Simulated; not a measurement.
Gas-phase electronic energies from the program, PBE0-D4/def2-TZVP geometries. CBS: MP2 limit from def2 TZ/QZ plus the TZ coupled-cluster correction, frozen cores. Functionals use def2-TZVPP. B3LYP here is the variant with VWN-RPA as its local correlation; programs differ in this. Scalar relativity is left out up to krypton. One conformer a species, not always the lowest.

Reaction (redistribution): `C[SiH2][CH2][AlH2]` + `[F][ZnH]` → `[AlH2][CH2][SiH3]` + `[CH3][Zn][F]`

```tsv
level	ΔE (eV)
B3LYP-D4	0.13
B3LYP	0.07
HF/def2-TZVPP	0.16
CCSD/CBS(def2)	0.10
```

Question: What does CCSD(T)/CBS give? (Best estimate.)

Answer: The calculation gave: +0.10 eV. The listed levels differ from it by 0.03, -0.03, 0.06, 0.00 eV.

Largest T1 diagnostic among the species: 0.018.

From PBE to PBE0 (25 % exact exchange), in def2-TZVPP and without D4, ΔE moves by +0.03 eV. The D4 term adds +0.06 eV with B3LYP and +0.04 eV with PBE0; it sums over pairs of atoms, weighted by their polarisabilities, and B3LYP, whose exchange is more repulsive, gets the larger term.

Wall times of runs on species here (3 to 13 atoms): PBE0-D4/def2-TZVPP single point (4 runs), 0.75 to 2.5 s each; CCSD(T)/def2-TZVPP single point (2 runs), 18 to 67 s each. They ran on 2 to 4 threads of various AMD EPYC and Intel Xeon processors. The hosts were shared with other jobs. The program was a development build.
